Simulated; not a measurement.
Computed with frozen-core CCSD(T)/cc-pVTZ // TPSSh-D3(BJ)/def2-TZVP.

Input:
```yaml
crystal:
  periodic: [false, false, false]
  atoms:
    - { symbol: Al, position_ang: [-0.236501, 0.635489, 0.0] }
    - { symbol: Cl, position_ang: [1.691016, -0.247411, -0.000005] }
    - { symbol: H, position_ang: [-1.459938, -0.396864, 0.000006] }
basis:
  gaussian: { orbitals: cc-pVTZ }
correlation:
  method: ccsd_t
magnetization:
  spin_polarized: true
  initial_magnetization: 1
```

Output:

```
WARN dft: RAYON_NUM_THREADS=2 ignored (pool sized by the plan → 2); use --threads N
Functional definition: HF
493 factors; integrals over basis functions are off by at most 1.1e-3 eV
mean field evaluation 1: about -19103.0823 eV, gradient 9.6e0 eV
mean field evaluation 2: about -19103.0882 eV, gradient 9.7e0 eV
mean field evaluation 4: about -19104.1168 eV, gradient 1.6e0 eV
mean field evaluation 8: about -19104.1813 eV, gradient 3.7e-3 eV
mean field evaluation 16: about -19104.1081 eV, gradient 1.6e0 eV
mean field evaluation 32: about -19101.5585 eV, gradient 4.6e-3 eV
mean field -19104.18129504 eV, -702.0657133137 hartree, gradient 2.9e-6 eV, S^2 0.756813; 1 other end points of the search recorded, 0 dependent functions left out
determinant -19104.18129504 eV, -702.0657133137 hartree, with singles and doubles -19111.60123368 eV, -702.3383910293 hartree
determinant -19101.55849592 eV, -701.9693272238 hartree, with singles and doubles -19109.13749993 eV, -702.2478504839 hartree
10 core orbitals not correlated
reference -19104.18129504 eV, -702.0657133137 hartree; 6, 5 occupied and 66, 67 virtual orbitals, 493 factors
second order -6.65032940 eV of doubles, -0.00000000 eV of singles
cycle   1  -7.36035141 eV  change   -2.5e-1 eV  update   1.8e-2
cycle   2  -7.37049719 eV  change   -1.0e-2 eV  update   5.1e-3
cycle   3  -7.37222230 eV  change   -1.7e-3 eV  update   2.4e-3
cycle   4  -7.37356345 eV  change   -1.3e-3 eV  update   9.6e-4
cycle   5  -7.37401885 eV  change   -4.6e-4 eV  update   4.6e-4
cycle   6  -7.37407304 eV  change   -5.4e-5 eV  update   1.7e-4
cycle   7  -7.37407778 eV  change   -4.7e-6 eV  update   6.5e-5
cycle   8  -7.37408441 eV  change   -6.6e-6 eV  update   2.4e-5
cycle   9  -7.37408270 eV  change    1.7e-6 eV  update   9.3e-6
perturbative correction -0.28152303 eV, -0.0103457807 hartree
Total energy: -19111.83690078 eV, -702.3470516352 hartree
```

Cost: very roughly 9 core-seconds.
